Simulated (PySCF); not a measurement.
Species: RuCp(CO)2(SeMe), C8H8O2RuSe (singlet state).
Geometry (PBE0-D3(BJ)/def2-SVP, Å), atoms numbered from 1 in this order:
```xyz
20
C8H8O2RuSe angstrom
Ru    -0.2200    0.6346   -0.2998
C      0.9327   -0.1442    1.4726
C     -0.4295   -0.5044    1.6531
C     -1.2076    0.6831    1.7270
C     -0.3111    1.7972    1.6058
C      1.0058    1.2903    1.4486
H      1.7731   -0.8315    1.3951
H     -0.8250   -1.5186    1.6673
H     -2.2851    0.7331    1.8708
H     -0.5898    2.8494    1.6400
H      1.9127    1.8843    1.3474
C      1.0704    0.6372   -1.6313
O      1.8899    0.6337   -2.4334
C     -1.3102    1.7196   -1.3445
O     -1.9840    2.4089   -1.9637
Se    -1.2820   -1.3156   -1.4584
C      0.2256   -2.5463   -1.6188
H      0.9964   -2.1513   -2.2947
H     -0.1713   -3.4792   -2.0451
H      0.6716   -2.7663   -0.6387
```

Definitions: NICS(0) = −σiso at the ring centroid; NICS(1) = −σiso and NICS(1)zz = −σzz at ±1 Å along the ring normal z. Level: GIAO B3LYP/pcSseg-1 (def2-TZVP on Ru) (PySCF, non-relativistic apart from core potentials, gas phase) on the PBE0-D3(BJ)/def2-SVP geometry, one conformer. Atoms past krypton carry core potentials. Spin–orbit coupling is left out although an atom past zinc is present.

Ring bond lengths (Å): C2–C3 1.421, C3–C4 1.422, C4–C5 1.435, C5–C6 1.420, C6–C2 1.437.

Question: What do the NICS probes read (ppm)?

Answer: 
| ring | type | NICS(0) | NICS(1), two faces | NICS(1)zz, two faces | rms pucker (Å) | centre to ring atoms, mean (Å) |
| --- | --- | --- | --- | --- | --- | --- |
| C2–C3–C4–C5–C6 | 5-membered carbocycle | -25.1 | -12.1 / -55.5 | -29.9 / -29.7 | 0.00 | 1.21 |

Question: What can be read from them?

Answer: 
- C2–C3–C4–C5–C6: mean NICS(1)zz -29.8 ppm, shielded. C2, C3, C4, C5, C6 have four or more neighbours; no verdict on aromaticity is drawn. NICS(0) lies 9 ppm above the mean NICS(1).

Question: List the ring angles.

Answer: 
- C2–C3–C4–C5–C6: C2 107.7°, C3 108.6°, C4 107.6°, C5 108.2°, C6 107.9°; sum 540.0° against 540° for a flat convex ring.

Question: What are the shieldings of the ring atoms and their hydrogens in the same run (means over atoms taken as equivalent)?

Answer: 
```
  atoms                     environment  σ isotropic (ppm)  principal values of the symmetric part, first atom (ppm)
C2 (×5)  carbon bonded to 2 C, Ru and H               86.1                                         43.3, 82.7, 159.4
H7 (×5)              hydrogen on carbon              26.31                                          22.0, 23.7, 34.0
```

Question: How do the values depend on the level or the medium?

Answer: 
| level | NICS(0), C2–C3–C4–C5–C6 | mean NICS(1)zz, C2–C3–C4–C5–C6 |
| --- | --- | --- |
| B3LYP/pcSseg-1 (def2-TZVP on Ru), gas | -25.1 | -29.8 |
| PBE0/pcSseg-1 (def2-TZVP on Ru), gas | -25.6 | -31.5 |

The geometry is the same throughout.

Wall times with 20 atoms in the input: B3LYP/pcSseg-1 Ru:def2-TZVP NMR shielding, 90 s; PBE0/pcSseg-1 Ru:def2-TZVP NMR shielding, 2 min. They ran on 2 threads of Intel Xeon Platinum 8259CL. This isn't a like-for-like benchmark. The hosts were shared with other jobs, which can slow a run.
